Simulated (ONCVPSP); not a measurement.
**Cutoff test, curium, ONCV**

Cm (Z = 96), optimised norm-conserving Vanderbilt (ONCV), made with ONCVPSP 4.0.1 (BLYP, non-relativistic). Core [Xe] 4f14, reference 5d10 5f7 6s2 6p6 6d1 7s1.5 (charge +0.5). Waves: 6s+7s: rc 2.50 bohr, ncon 4, nbas 8, qcut 5.7 1/bohr, 2 projectors; 6p: rc 2.75 bohr, ncon 4, nbas 7, qcut 4.6 1/bohr, 2 projectors, debl 3.2 Ha; 5d+6d: rc 1.15 bohr, ncon 5, nbas 10, qcut 13.6 1/bohr, 2 projectors; 5f: rc 1.55 bohr, ncon 3, nbas 7, qcut 9.1 1/bohr, 3 projectors, debl 0.8 Ha. Local part: polynomial inside 0.85 bohr (lpopt 5, dvloc0 6 Ha). Core correction: Teter function fitted to the true core (icmod 2), fcfact 0.4.

Question: For each optimised wave give the share of its norm inside rc, the residual kinetic energy above qcut (Ha) and the cutoffs (Ha) for errors of 10, 1, 0.1 and 0.01 mHa per electron.

Answer:

```tsv
wave	norm inside rc	residual KE	10 mHa	1 mHa	0.1 mHa	0.01 mHa
6s	0.950	7.8e-08	7.6	10.1	12.0	13.5
7s	0.072	1.1e-07	6.0	9.2	11.6	13.4
6p	0.933	1.7e-06	3.8	4.9	5.9	8.8
p projector 2	0.167	1.8e-04	5.1	7.6	15.6	26.6
5d	0.892	5.4e-06	40.9	48.4	74.2	88.0
6d	0.034	1.0e-06	33.4	42.7	50.9	79.7
5f	0.837	3.0e-04	33.8	38.7	82.8	not reached
f projector 2	0.011	1.2e-05	22.6	31.0	36.9	42.8
f projector 3	0.039	1.2e-04	29.8	36.5	42.3	62.5
```

The occupied waves need 48 Ha and 83 Ha for 1 and 0.1 mHa. Note: ghosts flagged at negative energy: s at -608.3 eV, p at -203.4 eV; GHOST(+) flagged for s at 33.4 eV. A true bound ghost makes a file unfit for plane-wave use.

Timing: the ONCVPSP run behind this took 16 s of wall time on one thread (processor not recorded).
